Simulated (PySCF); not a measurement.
An equivalent PySCF input for Ra (radium, neutral), [Rn] 7s2, closed-shell 1S, with scalar relativity by spin-free X2C-1e:

```python
from pyscf import gto, scf, dft, mp, cc
import basis_set_exchange as bse
mol = gto.M(atom="Ra 0 0 0", charge=0, spin=0, symmetry="D2h",
            basis=gto.basis.parse(bse.get_basis("aug-cc-pwCVTZ-X2C", elements=["Ra"], fmt="nwchem")),
            nucmod="G")
mf = dft.UKS(mol, xc="TPSS").sfx2c1e()
mf.irrep_nelec = {'Ag': (13, 13), 'B1g': (3, 3), 'B2g': (3, 3), 'B3g': (3, 3), 'Au': (1, 1), 'B1u': (7, 7), 'B2u': (7, 7), 'B3u': (7, 7)}
mf.kernel()
```

It reaches the same state as the run whose output follows, with an energy that differs only through the grid. The run itself started from symmetry-adapted Hartree-Fock orbitals and held the occupation by maximum overlap, on a logarithmic radial grid, so the iterations belong to that start.

```
SCF conv_tol = 1e-09
number electrons alpha = 44  beta = 44
XC functionals = TPSS
    J. Tao, J. P. Perdew, V. N. Staroverov, and G. E. Scuseria.,  Phys. Rev. Lett. 91, 146401 (2003)
    J. P. Perdew, J. Tao, V. N. Staroverov, and G. E. Scuseria.,  J. Chem. Phys. 120, 6898 (2004)
    J. Tao, J. P. Perdew, V. N. Staroverov, and G. E. Scuseria.,  Phys. Rev. Lett. 91, 146401 (2003)
    J. P. Perdew, J. Tao, V. N. Staroverov, and G. E. Scuseria.,  J. Chem. Phys. 120, 6898 (2004)
cycle= 1 E= -24977.6663229754  delta_E= -0.00824  |g|= 0.0285  |ddm|= 0.782
cycle= 2 E= -24977.6665533579  delta_E= -0.00023  |g|= 0.0162  |ddm|= 0.383
cycle= 3 E= -24977.6666571128  delta_E= -0.000104  |g|= 0.00611  |ddm|= 0.0642
cycle= 4 E= -24977.6666633601  delta_E= -6.25e-06  |g|= 0.000335  |ddm|= 0.0248
cycle= 5 E= -24977.666663479  delta_E= -1.19e-07  |g|= 4.31e-05  |ddm|= 0.0176
cycle= 6 E= -24977.6666634823  delta_E= -3.29e-09  |g|= 2.07e-06  |ddm|= 0.00375
cycle= 7 E= -24977.6666634823  delta_E= -2.18e-11  |g|= 5.84e-08  |ddm|= 0.000157
converged SCF energy = -24977.6666634823  <S^2> = -2.1316282e-14  2S+1 = 1
```

Spin-orbit coupling, which splits the p, d and f shells strongly at this Z, is absent.
